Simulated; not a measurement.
One composition, many first guesses: SiI3. Multiplicity 2 throughout.

The numbers are results of PBE0-D3(BJ)/def2-TZVP with def2 ECPs, unrestricted, not measurements.

|  | start | first stationary point | final structure | point group | ΔE (kcal/mol) |
|---|---|---|---|---|---|
| A | trigonal planar | first-order saddle (D3h; trigonal planar; against the end: I–Si 2.51 against 2.44 Å; sorted bond angles differing by up to 9°, perhaps another electronic state) | same bonds, pyramidal, angles summing to 332° | C3v | 0.0 |
| B | T-shaped | first-order saddle (D3h; trigonal planar; against the end: I–Si 2.51 against 2.44 Å; sorted bond angles differing by up to 9°, perhaps another electronic state) | same bonds, pyramidal, angles summing to 332° | C3v | 0.0 |
| C | pyramidal, angles summing to 284° | minimum | same bonds, pyramidal, angles summing to 332° | C3v | 0.0 |

A symmetric start tends to keep its symmetry and may stop on a saddle point; such points were followed down their imaginary modes. ΔE is the electronic energy of the final structure above the lowest one found. Bonds are judged by distance (1.2 times the sum of covalent radii, 1.32 for bridging hydrogen, 1.5 where pieces are held stiffly; atoms across a flat four-ring of two O, N, S or halogen bridges, and doubly bridged s-block atoms, are not joined). An optimiser finds the nearest stationary point, so a lower structure may exist.
Spin–orbit coupling is left out, which matters for heavy atoms.
